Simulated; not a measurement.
The numbers below are computed, except where a source is named.
Species: N4+. Configuration: [He] 2s1.

Code: a radial shooting solver on a logarithmic mesh with Libxc functionals. Model: Dirac Kohn-Sham, LDA (Slater exchange, Perdew-Wang correlation), spin-unpolarised, spherical densities, point nucleus.

Energy parts (eV):
part                     energy
total                 -1303.551
kinetic                1300.872
electron-nucleus      -2790.512
Hartree                 300.167
exchange-correlation   -114.078

Orbitals (lengths in bohr, moments of r in powers of bohr; <r^-3> diverges for s and p1/2):
orbital,occ.,eigenvalue (eV),<1/r>,<r^-3>
1s1/2,2,-476.3747,6.631,-
2s1/2,1,-87.2212,1.387,-

The highest occupied level is 2s1/2 at -87.221 eV. For comparison, the ionisation energy in NIST's Atomic Spectra Database is 97.890 eV (measured). In exact Kohn-Sham theory the highest level is minus the ionisation energy, but local and semilocal functionals leave it too shallow, through self-interaction and a potential that decays too fast; potentials with the right tail come closer. The density falls to 0.001 e/bohr^3 at r = 2.16 bohr. Summed over all electrons, <r^2> = 1.448 bohr^2, which gives a Langevin (diamagnetic) susceptibility term of -1.15 x 10^-6 cm^3/mol.

Beside tabulated values, note that spin-unpolarised runs miss the spin-polarisation part of the exchange energy of open shells.

The run behind this took 0.03 s (wall time) on one thread (processor not recorded).
